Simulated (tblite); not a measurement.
Calculated harmonic vibrations of the isolated species, GFN2-xTB (tblite), most abundant isotopes, no scaling. The method is semi-empirical: single wavenumbers can be off by several per cent or more. Modes of hydrogen on silicon can be 10 to 20 % off. One conformer each. Thermal functions are those of the rigid rotor and harmonic oscillator, without mixing of conformers.

Task: Order these by their heat capacity Cp at 298.15 K, highest first (cal/(mol K)).
A. `C=Cn1nnc(C(C)=O)c1[SiH3]`
B. `C=C(OC)[SiH2]OC(C)=S`
C. `CS[SiH2]C[SiH3]`
D. `CCCO[C@@H]1CCNC1=O`
E. `C=C[C@@H]1C[SiH2]N[SiH2]1`

Result: A (45.9), B (44.6), D (41.0), E (39.0), C (36.0).

```json
{"SMILES": "C=Cn1nnc(C(C)=O)c1[SiH3]", "atoms": "20", "mass (u)": "167.05", "symmetry number": "1", "modes under 300 cm⁻¹": "9", "ZPE (kcal/mol)": "88.0", "S translation (cal/(mol K))": "41.3", "S rotation": "30.6", "S vibration": "36.8", "S": "108.7", "Cp": "45.9"}
{"SMILES": "C=C(OC)[SiH2]OC(C)=S", "atoms": "19", "mass (u)": "162.02", "symmetry number": "1", "modes under 300 cm⁻¹": "9", "ZPE (kcal/mol)": "86.4", "S translation (cal/(mol K))": "41.2", "S rotation": "30.2", "S vibration": "42.9", "S": "114.2", "Cp": "44.6"}
{"SMILES": "CCCO[C@@H]1CCNC1=O", "atoms": "23", "mass (u)": "143.09", "symmetry number": "1", "modes under 300 cm⁻¹": "9", "ZPE (kcal/mol)": "122.5", "S translation (cal/(mol K))": "40.8", "S rotation": "30.0", "S vibration": "33.8", "S": "104.6", "Cp": "41.0"}
{"SMILES": "C=C[C@@H]1C[SiH2]N[SiH2]1", "atoms": "18", "mass (u)": "129.04", "symmetry number": "1", "modes under 300 cm⁻¹": "5", "ZPE (kcal/mol)": "84.8", "S translation (cal/(mol K))": "40.5", "S rotation": "28.8", "S vibration": "24.9", "S": "94.3", "Cp": "39.0"}
{"SMILES": "CS[SiH2]C[SiH3]", "atoms": "15", "mass (u)": "122.00", "symmetry number": "1", "modes under 300 cm⁻¹": "7", "ZPE (kcal/mol)": "66.2", "S translation (cal/(mol K))": "40.3", "S rotation": "28.5", "S vibration": "30.0", "S": "98.9", "Cp": "36.0"}
```

Entropies and Cp are for 298.15 K and 1 bar.

Cost: of two of the runs behind this (GFN2-xTB harmonic vibrations; inputs of 18 to 19 atoms), the shorter took 1.5 s of wall time and the longer 2.4 s, on one thread of Arm Neoverse N1 or Intel Xeon at 2.5 GHz. The hosts were shared with other jobs.
